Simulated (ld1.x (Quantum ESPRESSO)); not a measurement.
## An all-electron radial function and its pseudo partner (Pu)

Columns: radius, all-electron u(r) and pseudo u(r) of the 6s shell (level -50.06 eV) of plutonium in the configuration [Xe] 4f14 5d10 5f6 6s2 6p6 6d0 7s1.5 7p0.5; LDA (PZ), scalar-relativistic, TM scheme, ld1.x (Quantum ESPRESSO) 7.5.

| r (bohr) | all-electron | pseudo |
| --- | --- | --- |
| 0.180 | -0.1719 | -0.0755 |
| 0.360 | 0.0812 | -0.1671 |
| 0.540 | 0.5617 | -0.2927 |
| 0.720 | 0.0957 | -0.4663 |
| 0.900 | -0.5184 | -0.6808 |
| 1.080 | -0.8943 | -0.8843 |
| 1.260 | -1.0180 | -0.9953 |
| 1.440 | -0.9783 | -0.9735 |
| 1.620 | -0.8586 | -0.8585 |
| 1.800 | -0.7128 | -0.7128 |
| 1.980 | -0.5707 | -0.5707 |
| 2.160 | -0.4454 | -0.4454 |
| 2.340 | -0.3415 | -0.3415 |
| 2.520 | -0.2582 | -0.2582 |
| 2.700 | -0.1933 | -0.1933 |
| 2.880 | -0.1435 | -0.1435 |
| 3.060 | -0.1059 | -0.1059 |
| 3.240 | -0.0778 | -0.0778 |
| 3.420 | -0.0569 | -0.0569 |
| 3.600 | -0.0414 | -0.0414 |
| 3.780 | -0.0301 | -0.0301 |
| 3.960 | -0.0219 | -0.0219 |
| 4.140 | -0.0158 | -0.0158 |
| 4.320 | -0.0114 | -0.0114 |
| 4.500 | -0.0082 | -0.0082 |
| 4.680 | -0.0059 | -0.0059 |

Question: How many radial nodes do the two functions have?

Answer: The all-electron 6s function has n − l − 1 = 5 (the table is too coarse to show those close to the nucleus); the pseudo-wave has 0, since the states of the same l below it are removed with the core.

Question: At about which radius was the pseudo-wave matched?

Answer: 1.75 bohr, where the columns begin to agree (steps of 0.18 bohr).

Question: Where does each function peak?

Answer: Outermost all-electron maximum near 1.26 bohr, pseudo maximum near 1.26 bohr (to the table’s step).

Question: Is the pseudo-wave norm-conserving?

Answer: Yes: the TM scheme keeps the norm inside the radius equal to the all-electron one, which fixes the energy derivative of the logarithmic derivative at the level.

Timing: the run behind this needed 6 s of wall time on one thread (processor not recorded).
